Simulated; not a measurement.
Reactions of CH$_{3}$FSi, SMILES `C[Si]F`.

Gas-phase electronic energies from the program, PBE0-D4/def2-TZVP geometries. CCSD(T)/CBS adds triple-zeta CCSD(T) − MP2 to the extrapolated MP2 energy (def2 sets, frozen cores). Small cases extrapolate CCSD(T) itself. For Se outer-core shells are correlated without core-valence functions, which leaves a few kJ/mol of doubt a bond. Scalar relativity is left out up to krypton. Each species was taken in one conformer, which may not be the lowest.

(1) Order these by ΔE at CCSD(T)/CBS, lowest first. (Estimate.)
A. `C[Si]F` + CH₃OH → `CO[Si]C` + H–F
B. `C[Si]F` + H₂O → `O[Si]F` + CH₄
C. `C[Si]F` + `O[SiH3]` → `F[Si]O[SiH3]` + CH₄
D. `C[Si]F` + `CB(F)[SeH]` → `C[Se]B(C)F` + `F[SiH]`

Largest T1 diagnostic: 0.015, for `F[SiH]`.

Extrapolated directly: `C[Si]F` + H₂O → `O[Si]F` + CH₄.

Answers

(1) C (-183.7 kJ/mol), B (-169.4 kJ/mol), A (+28.2 kJ/mol), D (+62.2 kJ/mol).

Wall times of runs on species here: PBE0-D4/def2-TZVP vibrational analysis (12 runs), 0.8 s to 5.4 min each. They ran on 2 to 4 threads of Arm Neoverse N1 (where recorded). Some shared hosts; development build.
